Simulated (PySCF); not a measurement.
Two species compared at the same levels of theory.

First species: C7H7F3.
InChI=1S/C7H7F3/c1-3-5-7(10,4-2)6(8)9/h4,6H,2H2,1H3/t7-/m1/s1

Second species: C4H9NO2Si2.
Cartesian coordinates in Å at the GFN2-xTB level; atoms count from 1:
```xyz
18
C4H9NO2Si2 angstrom
C      3.4239   -0.2562    0.3067
Si     1.8105    0.6208   -0.1450
C      0.3905   -0.5606    0.2086
N      0.5420   -1.7671    0.6826
O     -0.6811   -2.3354    0.8146
C     -1.6145   -1.4591    0.4120
C     -0.9993   -0.3067    0.0129
O     -1.5082    0.8340   -0.4616
Si    -3.0504    1.2824   -0.7427
H      4.2845    0.3800    0.1251
H      3.5485   -1.1650   -0.2742
H      3.4312   -0.5407    1.3545
H      1.7489    0.9706   -1.5709
H      1.5924    1.8283    0.6636
H     -2.6398   -1.7639    0.4567
H     -3.6700    0.3857   -1.7200
H     -2.7912    2.6218   -1.2388
H     -3.8266    1.2375    0.4978
```

Levels: PBE0/pcSseg-1 for dipole moment, HOMO energy, LUMO energy and HOMO–LUMO gap; GFN2-xTB for rotational constant A and rotational constant C. Geometries: GFN2-xTB. Each species is one conformer at its optimised geometry, gas phase, non-relativistic unless stated. Electronic properties by PySCF.

The conformers computed, where there is a choice (atom-mapped SMILES and torsion angles):
- `[CH2:1]=[CH:2][C@@:3]([F:4])([C:5]#[C:6][CH3:7])[CH:8]([F:9])[F:10]`: C1–C2–C3–F4 -1°, C2–C3–C8–F9 -70°
- `[CH3:1][SiH2:2][c:3]1[n:4][o:5][cH:6][c:7]1[O:8][SiH3:9]`: C1–Si2–C3–N4 0°, C6–C7–O8–Si9 0°

| property | column X | column Y |
| --- | --- | --- |
| dipole moment | 2.81 D | 2.65 D |
| HOMO energy | -7.10 eV | -7.81 eV |
| LUMO energy | -0.49 eV | -0.16 eV |
| HOMO–LUMO gap | 6.61 eV | 7.65 eV |
| rotational constant A | 1.907 GHz | 1.737 GHz |
| rotational constant C | 0.531 GHz | 0.742 GHz |

Problem. Which column belongs to which species?

Solution. Column X is the second species and column Y the first. The first has 17 atoms and 76 electrons, the second 18 and 84.

Problem. How does each property change from the first species to the second?

Solution. dipole moment +0.16 D; HOMO energy +0.71 eV; LUMO energy -0.33 eV; HOMO–LUMO gap -1.04 eV; rotational constant A +0.170 GHz; rotational constant C -0.211 GHz.

On the first: A dipole of 2.65 D is allowed in C1, and pure rotational transitions are dipole-allowed. In atomic units the dipole is 1.04 e·bohr (1 au = 2.5417 D).

On the second: The dipole equals about 9.4 × 10⁻³⁰ C·m (1 D = 3.33564 × 10⁻³⁰ C·m).

Time and hardware: of two timed runs behind this (PBE0/pcSseg-1 NMR shielding; inputs of 17 to 18 atoms), the shorter needed 39 s of wall time and the longer 77 s, on one thread of Arm Neoverse N1 or Arm Neoverse V1. The hosts were shared with other jobs, which can slow a run.
